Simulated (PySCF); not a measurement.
H₇Si₃, SMILES [SiH3][SiH2][SiH2] (connectivity only; charge and spin as stated), charge +1, multiplicity 1. Atoms are numbered in the order given.

```xyz
10

Si     1.7995     0.5718    -0.1463
Si     0.0250    -0.8594    -0.5603
Si    -1.7393     0.2493     0.6570
H      2.6382     0.4994     1.0779
H      2.0621     1.8025    -0.9359
H     -0.1826    -0.8516    -2.0306
H      0.4078    -2.1687     0.0267
H     -2.8810    -0.6837     0.4752
H     -1.9427     1.5708     0.0139
H     -1.2934     0.3673     2.0674
```
Charge +1, spin multiplicity 1.

The structure is a stationary point at B3LYP-D3(BJ)/def2-SVP. The spin state was assumed, not searched. The isomer is the one that the SMILES or the coordinates give; other isomers of the formula were not compared.

The numbers are results of ωB97X/def2-TZVPD in PySCF, not measurements.

Mulliken values depend strongly on the basis, most of all with diffuse functions as here. ESP charges are fitted to the potential on shells at 1.4 to 2.0 van der Waals radii. Atomic charges (e):

```tsv
atom	IAO	ESP fit	Mulliken	meta-Löwdin
Si1	0.74	0.67	0.46	0.69
Si2	…	-0.10	0.18	0.18
Si3	0.42	0.20	0.23	0.33
H4	-0.04	0.01	0.07	-0.01
H5	-0.04	0.00	0.07	-0.01
H6	…	0.08	0.02	-0.02
H7	…	0.08	0.02	-0.02
H8	…	0.07	-0.01	-0.03
H9	…	0.00	-0.02	-0.05
H10	…	-0.01	-0.02	-0.06
```

What belongs in the gaps? (The exact figures need the calculation; the answer reports its results.)


- Si2, IAO: 0.22
- H6, IAO: -0.04
- H7, IAO: -0.04
- H8, IAO: -0.06
- H9, IAO: -0.08
- H10, IAO: -0.09
